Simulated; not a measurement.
Results of a calculation; reference values are marked as such.
Cd III, configuration [Kr] 4d10. Level of theory: scalar-relativistic Kohn-Sham, LB94 model potential, spin-polarised, spherical densities, finite nucleus; Fermi nuclear charge, rms radius 4.6087 fm (a radial shooting solver on a logarithmic mesh with Libxc functionals).

Radial electron density D(r) = 4 pi r^2 rho(r):

| r (bohr) | D(r) (e/bohr) |
|---|---|
| 0.001046 | 1.460 |
| 0.001208 | 1.882 |
| 0.001384 | 2.388 |
| 0.001598 | 3.063 |
| 0.001831 | 3.865 |
| 0.002115 | 4.925 |
| 0.002443 | 6.250 |
| 0.002798 | 7.792 |
| 0.003232 | 9.788 |
| 0.003703 | 12.07 |
| 0.004276 | 14.96 |
| 0.004938 | 18.38 |
| 0.005658 | 22.13 |
| 0.006534 | 26.65 |
| 0.007486 | 31.39 |
| 0.008645 | 36.79 |
| 0.009984 | 42.41 |
| 0.01144 | 47.67 |
| 0.01321 | 52.82 |
| 0.01514 | 56.93 |
| 0.01748 | 60.07 |
| 0.02019 | 61.63 |
| 0.02313 | 61.51 |
| 0.02671 | 59.87 |
| 0.0306 | 57.39 |
| 0.03534 | 54.73 |
| 0.04081 | 53.24 |
| 0.04676 | 53.95 |
| 0.054 | 57.54 |
| 0.06187 | 63.29 |
| 0.07145 | 70.45 |
| 0.08252 | 76.32 |
| 0.09454 | 78.42 |
| 0.1092 | 75.65 |
| 0.1261 | 68.49 |
| 0.1445 | 60.39 |
| 0.1668 | 54.26 |
| 0.1911 | 53.31 |
| 0.2208 | 57.07 |
| 0.2549 | 61.95 |
| 0.2921 | 62.91 |
| 0.3373 | 56.99 |
| 0.3865 | 45.72 |
| 0.4463 | 32.20 |
| 0.5154 | 22.17 |
| 0.5905 | 18.18 |
| 0.682 | 18.47 |
| 0.7814 | 19.94 |
| 0.9024 | 19.98 |
| 1.042 | 17.60 |
| 1.194 | 13.87 |
| 1.379 | 9.629 |
| 1.58 | 6.215 |
| 1.824 | 3.566 |
| 2.107 | 1.855 |
| 2.414 | 0.9008 |
| 2.788 | 0.3658 |
| 3.194 | 0.1332 |
| 3.689 | 0.03731 |
| 4.26 | 0.008153 |
| 4.881 | 0.001486 |
| 5.637 | 0.0001770 |

D(r) has 4 maxima, at r = 0.0213, 0.0945, 0.281, 0.846 bohr, and minima at 0.0421, 0.184, 0.625 bohr, inside which lie 2.01, 11.24, 29.16 electrons.

Timing: the run behind this took 4.6 s of wall time on one thread (processor not recorded).
